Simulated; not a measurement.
Values are calculated unless marked as measured or tabulated.
The protactinium ion Pa+, 90 electrons, occupied as [Hg] 5f2 6p4 7s2 7p2 (not the ground configuration).

Code: a radial shooting solver on a logarithmic mesh with Libxc functionals. Model: scalar-relativistic Kohn-Sham, TASK exchange with Perdew-Wang LDA correlation, spin-unpolarised, spherical densities, finite nucleus; meta-GGA in the generalised Kohn-Sham scheme; Fermi nuclear charge, rms radius 5.6995 fm.

Energy parts (hartree):
total: -27189.1663
kinetic: 31795.2401
electron-nucleus: -68611.7872
Hartree: 10085.8625
exchange-correlation: -458.4817

Orbitals (lengths in bohr, moments of r in powers of bohr):
| orbital | occ. | eigenvalue (hartree) | <r> |
|---|---|---|---|
| 1s | 2 | -4154.485 | 0.01388 |
| 2s | 2 | -775.8151 | 0.05830 |
| 2p | 6 | -647.4600 | 0.05415 |
| 3s | 2 | -196.2768 | 0.1504 |
| 3p | 6 | -160.4394 | 0.1543 |
| 3d | 10 | -128.6194 | 0.1404 |
| 4s | 2 | -50.49673 | 0.3263 |
| 4p | 6 | -38.73090 | 0.3508 |
| 4d | 10 | -26.62583 | 0.3644 |
| 4f | 14 | -13.70319 | 0.3623 |
| 5s | 2 | -11.77305 | 0.6842 |
| 5p | 6 | -8.13113 | 0.7698 |
| 5d | 10 | -4.20733 | 0.9067 |
| 5f | 2 | -0.66884 | 1.393 |
| 6s | 2 | -2.39568 | 1.481 |
| 6p | 4 | -1.43156 | 1.768 |
| 7s | 2 | -0.50052 | 3.578 |
| 7p | 2 | -0.30231 | 4.202 |

The highest occupied level is 7p at -8.226 eV. Summed over all electrons, <r^2> = 110.7 bohr^2, which gives a Langevin (diamagnetic) susceptibility term of -87.7 x 10^-6 cm^3/mol. The electron density at the nucleus is 6.333e+06 e/bohr^3 (large components only). The density falls to 0.001 e/bohr^3 at r = 5.65 bohr.

The calculation behind this took 0.28 s (wall time) on one thread (processor not recorded).
